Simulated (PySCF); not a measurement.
Species: C7H10N (doublet state).
Geometry (GFN2-xTB, Å), atoms numbered from 1 in this order:
```xyz
18
C7H10N angstrom
C      2.5727    0.3480   -0.3799
N      1.9741   -0.5255    0.2848
C      0.6050   -0.4131    0.6762
C     -0.2648   -1.3690   -0.1638
C     -1.6893   -0.8419   -0.0100
C     -1.5227    0.6648    0.0788
C     -0.5596    1.3095   -0.8143
C     -0.0844    0.9443    0.5160
H      2.1409    1.2945   -0.7135
H      3.6017    0.1563   -0.6506
H      0.5679   -0.7157    1.7307
H     -0.1548   -2.4033    0.1546
H      0.0497   -1.2855   -1.2054
H     -2.3264   -1.1329   -0.8460
H     -2.1402   -1.2133    0.9129
H     -2.3777    1.2192    0.4552
H     -0.6013    2.2717   -1.2816
H      0.2005    1.6983    1.2440
```

The hyperfine couplings belong to this conformer and change with its torsions.

As a line formula: `C=N[C@@H]1CC[C@@H]2[CH][C@@H]21` [radical].

Method used: UKS B3LYP, pcH-1 on C H N, non-relativistic, mean-field spin-orbit, GIAO in PySCF 2.14.0. The structure is a single GFN2-xTB conformer in the gas phase; no vibrational or solvent corrections. The geometry wasn't refined by DFT: couplings that depend on bond lengths, twists or pyramidal angles can differ widely from those at the functional's own minimum. The SCF solution wasn't tested for stability.

(1) Give the principal g shifts and their parts.

(2) What effective moment and Curie constant follow for a powder?

(3) Average each term over the three axes. Which is largest in size?

(4) In a frozen sample, at which fields do the three g values resonate at 9.5, 34, 94 and 263 GHz (hyperfine left aside), and which band first spreads them over more than twice a line width of 0.3 mT?

## Answers

(1) 
| Δg (ppm) | 1 | 2 | 3 |
| --- | --- | --- | --- |
| relativistic mass correction | -151 | -151 | -151 |
| gauge correction | 34 | 7 | 16 |
| orbital Zeeman/spin–orbit | -45 | 845 | 1102 |
| total | -162 | 701 | 968 |

So g = 2.00216, 2.00302, 2.00329 and g_iso = 2.00282; the tensor is rhombic: the two nearest values differ by 24 % of g3 − g1. Axes: g3 points within 14° of the C7–H17 bond.

(2) With the mean of g² = 4.0113 and S(S+1) = 0.75: μ_eff = √(⟨g²⟩S(S+1)) = 1.734 μB and χT = 0.12505·⟨g²⟩·S(S+1) = 0.376 cm³ K/mol (cgs; spin-Hamiltonian part alone).

(3) The orbital-Zeeman/spin–orbit term 634, the mass correction -151 and the gauge correction 19 ppm, for a total of 502 ppm. The orbital-Zeeman/spin–orbit term is the largest in size. The mass correction is the same along every axis, so the anisotropy comes from the other two: their spans along these axes are 27 (gauge) and 1148 ppm (orbital Zeeman/spin–orbit).

(4) 
```tsv
band	GHz	B(g3) mT	B(g2) mT	B(g1) mT	spread mT
X	9.5	338.82	338.86	339.01	0.19
Q	34.0	1212.62	1212.78	1213.30	0.68
W	94.0	3352.53	3352.98	3354.43	1.89
J	263.0	9379.96	9381.21	9385.25	5.29
```

The spread grows in proportion to the frequency. Q band is the first where it exceeds 0.6 mT.

The largest Mulliken spin population is on C7 (+0.92). The angles at C7 add up to 322.1°, so it is pyramidal.

The HOMO–LUMO gaps are 5.38 eV among the α and 4.61 eV among the β orbitals.

The run took 74 s (grids of density and orbitals included) on Arm Neoverse V2, one thread, no GPU, on a shared host, and the process peaked at 0.97 GiB of memory.
